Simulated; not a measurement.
A set of 12 reactions (hydrogenolysis), with CCSD(T)/CBS values in kJ/mol:

```json
{"reaction": "`B/N=C(/C)Cl` + H₂ → `B/N=C\\Cl` + CH₄", "ΔE": "-39.9"}
{"reaction": "`OC(O)=[N][ZnH]` + H₂ → `O/C=[N]/[ZnH]` + H₂O", "ΔE": "-45.3"}
{"reaction": "`CCSC(C)(C)C` + H₂ → `CSC(C)(C)C` + CH₄", "ΔE": "-65.6"}
{"reaction": "`C[O][Sb]([SiH3])[Cl]` + H₂ → `C[O][SbH][SiH3]` + HCl", "ΔE": "73.3"}
{"reaction": "`[CH3][Ga]([CH3])[SiH3]` + H₂ → `[CH3][GaH][SiH3]` + CH₄", "ΔE": "-30.2"}
{"reaction": "`[Cl][Ge]([Cl])([Br])[Br]` + H₂ → `[Cl][GeH]([Cl])[Br]` + HBr", "ΔE": "51.2"}
{"reaction": "`CBC(N)[SiH3]` + H₂ → `CBCN` + SiH₄", "ΔE": "-11.8"}
{"reaction": "`CC(=O)C(C)(C)C(C)(C)C` + H₂ → `CC(C)C(C)(C)C` + `CC=O`", "ΔE": "-35.0"}
{"reaction": "`C/C=N\\[SiH2]C` + H₂ → `C=N[SiH2]C` + CH₄", "ΔE": "-49.0"}
{"reaction": "`NCO[SiH2][AlH2]` + H₂ → `NCO[SiH3]` + `[AlH3]`", "ΔE": "-26.2"}
{"reaction": "`O=C[CH](Cl)[GeH3]` + H₂ → `O=CCCl` + GeH₄", "ΔE": "-32.7"}
{"reaction": "`[NH2][In]([OH])[BH]S` + H₂ → `[NH2][InH][OH]` + `BS`", "ΔE": "-13.5"}
```

Computed with an electronic-structure code on PBE0-D4/def2-TZVP structures; ΔE is electronic, products minus reactants. CCSD(T)/CBS is the MP2 limit (def2-TZVPP, def2-QZVPP) plus CCSD(T) − MP2 in def2-TZVPP, frozen cores. This one scheme is used for every species. Double bonds are as drawn, so ΔE can hold a change between cis and trans. DFT in def2-TZVPP. HSE06 is defined as in plane-wave codes. def2 core potentials past Kr. For Br, Ga, Ge, In, Sb outer-core shells are correlated without core-valence functions, which leaves a few kJ/mol of doubt a bond. Scalar relativity is left out up to krypton. One conformer a species, not always the lowest.

(1) Give the mean, mean absolute and largest difference (level minus CCSD(T)/CBS, kJ/mol) for: LDA (SPW92), revPBE-D4, B97M-V, r2SCAN0-D4, HSE06-D4, B2PLYP, PBE, r2SCAN, RPA@PBE/def2-TZVPP, CCSD/def2-SVP, MP2/def2-TZVPP, HF/def2-QZVPP, MP2/def2-QZVPP, MP2/CBS(def2). (Best estimate.)

The largest T1 diagnostic in the set is 0.017, for `O/C=[N]/[ZnH]` (customary mark 0.02).

CCSD(T)/CBS is a level of theory with its own doubt, and the functionals carry their triple-zeta basis error, so these figures describe this set and don't rank the functionals.

## Answers

(1) The calculation gave: 
| level | mean | mean absolute | largest |
| --- | --- | --- | --- |
| LDA (SPW92) | 5.9 | 8.9 | 27.3 |
| revPBE-D4 | 8.5 | 8.5 | 17.6 |
| B97M-V | -6.9 | 9.1 | -19.3 |
| r2SCAN0-D4 | -1.0 | 4.6 | 16.2 |
| HSE06-D4 | -0.2 | 4.8 | 12.1 |
| B2PLYP | -7.5 | 8.2 | -20.9 |
| PBE | -2.8 | 7.0 | -24.0 |
| r2SCAN | 0.5 | 4.7 | 18.5 |
| RPA@PBE/def2-TZVPP | -3.6 | 4.6 | -16.7 |
| CCSD/def2-SVP | -11.8 | 15.0 | -29.6 |
| MP2/def2-TZVPP | 3.9 | 5.2 | 9.9 |
| HF/def2-QZVPP | -28.1 | 28.3 | -54.9 |
| MP2/def2-QZVPP | 5.3 | 6.0 | 10.9 |
| MP2/CBS(def2) | 6.5 | 7.0 | 12.4 |

Wall times of runs on species here (2 to 28 atoms): revPBE-D4/def2-TZVPP single point (34 runs), 0.1 to 7.5 s each on 2 to 4 threads, plus one NVIDIA H100 GPU for 4 of the runs; PBE-D4/def2-TZVPP single point (34 runs), 0.1 to 9 s each on 2 to 4 threads, plus one NVIDIA H100 GPU for 4 of the runs; r2SCAN0-D4/def2-TZVPP single point (34 runs), 0.15 to 11 s each on 2 to 4 threads, plus one NVIDIA H100 GPU for 4 of the runs; B97M-V/def2-TZVPP single point (34 runs), 0.15 to 13 s each on 2 to 4 threads, plus one NVIDIA H100 GPU for 4 of the runs; MP2/def2-QZVPP single point (21 runs), 11 to 38 s each on 2 to 4 threads, plus one NVIDIA H100 GPU for 4 of the runs; PBE0-D4/def2-TZVP vibrational analysis (30 runs), 0.15 s to 3.9 min each on 2 to 4 threads. They ran on various AMD EPYC, Arm Neoverse and Intel Xeon processors (where recorded). Some hosts and some GPUs were shared, and the program was a development build.
